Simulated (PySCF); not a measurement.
C4H4N (SMILES c1cc[n-]c1), charge -1, singlet, at a GFN2-xTB geometry; LC-WPBE/6-31G, TDA (PySCF).

A correct input:

The PySCF input:
```python
from pyscf import gto, scf, dft, tdscf

mol = gto.Mole()
mol.atom = '''
    N     0.001351    0.001733    1.217511
    C    -0.015005    1.069239    0.393193
    C     0.015881   -1.068115    0.396201
    C    -0.011181    0.700295   -0.939771
    C     0.009098   -0.702967   -0.937796
    H    -0.029086    2.075704    0.802425
    H     0.030873   -2.073411    0.808265
    H    -0.021643    1.356719   -1.804030
    H     0.017643   -1.361849   -1.800204
'''
mol.basis = '6-31g'
mol.charge = -1
mol.spin = 0
mol.verbose = 4
mol.build()

mf = dft.RKS(mol)
mf.xc = 'lc_wpbe'
mf.kernel()
td = mf.TDA()
td.nstates = 5
td.kernel()
td.analyze()
```

It converges to -209.35425 Eh.

Edit:
```diff
 td = mf.TDA()
-td.nstates = 5
+td.nstate = 5
 td.kernel()
```

Question: Predict the outcome of the edited job.

Answer: td.nstate is no attribute, so the default of three states ran. The run ends without an error and gives excitation energies of 7.61, 7.65, 8.03 eV, where the correct input gives 7.60, 7.61, 7.65, 8.03, 8.45 eV. These are not the three lowest states: with only three roots requested, the iterative solver missed the lowest one, at 7.60 eV, and returned the second to fourth.

Edit:
```diff
 '''
-mol.basis = '6-31g'
+mol.basis = 'sto-3g'
 mol.charge = -1
```

Question: Predict the outcome of the edited job.

Answer: A minimal basis was used for excited states. The run ends without an error and gives excitation energies of 8.11, 9.14, 9.22, 9.23, 10.89 eV, where the correct input gives 7.60, 7.61, 7.65, 8.03, 8.45 eV.

Edit:
```diff
 td.nstates = 5
+td.max_cycle = 1
 td.kernel()
```

Question: Predict the outcome of the edited job.

Answer: td.max_cycle is too small. The run doesn't converge: `TD-SCF states [0, 1, 2, 3, 4] not converged.`.
